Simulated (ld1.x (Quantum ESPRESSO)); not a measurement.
## Before and after: TM potential for Pu (Z = 94)

* Element: Pu (Z = 94)
* Generator: ld1.x (Quantum ESPRESSO) 7.5
* Type: norm-conserving Troullier–Martins (Kleinman–Bylander form)
* Functional: Wu–Cohen
* Relativity: scalar-relativistic
* Frozen core: [Xe] 4f14 5d10
* Valence charge: 16
* Reference configuration: 5f6 6s2 6p6 6d0 7s0 7p0 (charge +2)
* Partial waves: 6s (bound): rc 1.70 bohr; 6p (bound): rc 1.75 bohr; 6d (bound, empty): rc 2.75 bohr; 5f (bound): rc 1.75 bohr
* Local potential: all-electron potential smoothed inside 2.05 bohr (lloc = -1)
* Core correction: a·sin(br)/r model core, default radius (core density twice the valence density)

All-electron outer shells of the reference configuration (Wu–Cohen, scalar-relativistic, ld1.x):

```
shell  level (eV)  outermost node (bohr)  outermost maximum (bohr)
   5p     -236.18                   0.39                      0.67
   5d     -119.17                   0.41                      0.76
   6s      -62.47                   0.75                      1.29
   6p      -35.78                   0.85                      1.56
   5f      -15.22                   0.42                      0.99
   7s      -14.46                   1.68                      3.14
   6d      -13.10                   1.03                      2.27
   7p       -9.59                   2.11                      4.13
```

Change: all radii but the core radius scaled by about 1.14 (s 1.94, p 2.00, d 3.14, f 2.00 bohr); local potential all-electron potential smoothed inside 2.34 bohr (lloc = -1).

Cutoffs: the cutoffs (Ry, on a coarse ladder) from which the occupation-weighted sum of valence levels, in a spherical-Bessel basis at the reference potential, stays within 10 and 1 mRy of its value at 400 Ry; they do not see the model core or the augmentation charge, which bear on the density cutoff. Errors are all-electron minus pseudo energies relative to the spin-unpolarised reference configuration.

What does the change do?

The potential gets softer (100 Ry and 110 Ry → 80 Ry and 100 Ry); a bound ghost appears in s, which as a rule spoils a file; the number of tests that count goes from 7 to 2. A larger radius leaves more room for a smooth pseudo-wave, so fewer plane waves are needed.

```csv
quantity,base,changed
"cutoff, loose",100 Ry,80 Ry
"cutoff, tight",110 Ry,100 Ry
loose cutoff by channel (10 mRy a level),"s 45 Ry, p 25 Ry, f 90 Ry","s 35 Ry, p 25 Ry, f 70 Ry"
bound ghosts,none,s
"tests counted (converged, no solver errors)",7 of 7,2 of 7
"error for 5f5 6s2 6p6 6d0 7s0 7p0, meV [ΔE 21.68 eV]",+8.6,-37
"error for 5f7 6s2 6p6 6d0 7s0 7p0, meV [ΔE -9.62 eV]",-44,-66
```

Changed file: Tests not counted: 5f6 6s2 6p6 6d0 7s2 7p0 (solver errors, printed error -10.2 eV); 5f6 6s2 6p6 6d0 7s1 7p0 (solver errors, printed error -2.7 eV); 5f5 6s2 6p6 6d0 7s2 7p0 (solver errors, printed error -1875 eV); 5f6 6s2 6p6 6d1 7s1 7p0 (solver errors, printed error -1938 eV); 5f6 6s2 6p6 6d0 7s1 7p1 (solver errors, printed error -1937 eV). A true bound ghost makes a file unfit for plane-wave use even where its test errors are small: the radial tests pick states by their node count and pass the ghost by. Where a test does run into it, the solver fails or the error is huge.

Cost: of two timed runs behind this, the shorter took 3.3 s of wall time and the longer 5.2 s, on one thread (processor not recorded).
